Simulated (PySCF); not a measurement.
Species: Ga(py)2H3, C10H13GaN2.
Cartesian coordinates in Å at the PBE0-D3(BJ)/def2-SVP level; atoms count from 1:
```xyz
26
C10H13GaN2 angstrom
Ga    -0.0004   -0.0176   -0.0018
N     -0.0364   -0.0245    2.3214
C     -0.0633   -1.1717    2.9966
C     -0.0313   -1.2194    4.3879
C      0.0317   -0.0199    5.0935
C      0.0560    1.1772    4.3814
C      0.0179    1.1253    2.9906
H     -0.1194   -2.0816    2.3902
H     -0.0557   -2.1810    4.9041
H      0.0586   -0.0180    6.1860
H      0.1011    2.1407    4.8925
H      0.0270    2.0336    2.3794
N      0.0182   -0.0482   -2.3228
C     -1.0459   -0.4863   -2.9927
C     -1.1182   -0.4550   -4.3826
C     -0.0320    0.0521   -5.0926
C      1.0804    0.5062   -4.3880
C      1.0593    0.4351   -2.9973
H     -1.8661   -0.8788   -2.3829
H     -2.0095   -0.8233   -4.8941
H     -0.0521    0.0920   -6.1845
H      1.9543    0.9089   -4.9036
H      1.9054    0.7714   -2.3893
H      1.5913   -0.0123   -0.0046
H     -0.7692    1.3763    0.0027
H     -0.8165   -1.3861   -0.0037
```

Computed at PBE0/pcSseg-1 (pcSseg-2 on Ga) (PySCF, non-relativistic), with Q(69Ga) = 0.171 b, Q(14N) = 0.02044 b: Ga1, 69Ga (I = 3/2): χzz = 100.4 MHz, η = 0.010; N2, 14N (I = 1): χzz = -4.359 MHz, η = 0.315.

Q: Find the zero-field quadrupole resonance frequencies of 69Ga at Ga1.

A: From ν = (|χ|/2)√(1 + η²/3): ν = 50.19 MHz (gallium bonded to 2 N and 3 H).

Q: Where would the pure quadrupole (NQR) lines of 14N at N2 fall for the rigid, isolated species?

A: From ν± = (3/4)|χ|(1 ± η/3) and ν0 = |χ|η/2: ν+ 3.612 MHz, ν− 2.926 MHz, ν0 0.686 MHz (nitrogen bonded to 2 C and Ga).

In a crystal, neighbours and librations shift these lines. The calculation is non-relativistic, for gallium too. With a basis this small, the couplings can be 20 % off.

One conformer stands for the species.

Timing: a run of the PBE0/pcSseg-1 Ga:pcSseg-2 NMR shielding calculation behind this (26 atoms in its input) took 91 s (wall time) on 2 threads of Intel Xeon Platinum 8488C, with a peak memory of 3 GiB. The host was shared with other jobs.
